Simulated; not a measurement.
All-electron atom: Th62+ in [Ar] 3d9 7d1 (not the ground configuration). All-electron calculation, Dirac Kohn-Sham, PBE, spin-unpolarised, spherical densities, point nucleus; open shells are shared between the two j in proportion to 2j + 1. Program: a radial shooting solver on a logarithmic mesh with Libxc functionals.

Normalised radial functions P(r) = r R(r) (large component), r in bohr:

```
   r/bohr * 3d3/2 (the largest magnitude, 2.8, reaches the edge; | marks zero)
 0.002521 *
 0.002888 *
 0.003309 *
 0.003791 *
 0.004378 *
 0.005016 *
 0.005747 *
 0.006584 *
 0.007543 |*
 0.008642 |*
 0.009981 |*
  0.01143 |*
   0.0131 | *
  0.01501 |  *
   0.0172 |   *
  0.01986 |    *
  0.02275 |      *
  0.02607 |        *
  0.02986 |           *
  0.03421 |              *
   0.0392 |                  *
  0.04527 |                       *
  0.05186 |                             *
  0.05942 |                                   *
  0.06808 |                                         *
  0.07799 |                                              *
  0.08936 |                                                   *
   0.1032 |                                                      *
   0.1182 |                                                      *
   0.1355 |                                                    *
   0.1552 |                                              *
   0.1778 |                                       *
   0.2053 |                              *
   0.2352 |                     *
   0.2695 |             *
   0.3088 |       *
   0.3538 |   *
   0.4053 | *
   0.4681 |*
   0.5363 *
   0.6144 *
   0.7039 *
   0.8064 *
   0.9239 *
    1.067 *
    1.222 *
    1.401 *
    1.605 *
    1.838 *
    2.106 *
    2.432 *
    2.787 *
    3.193 *
```

3d3/2: eigenvalue -7201.7 eV, 0 radial nodes, <r> = 0.134 bohr, 90 % of the charge inside 0.206 bohr.

Cost: the run behind this took 0.09 s of wall time on one thread (processor not recorded).
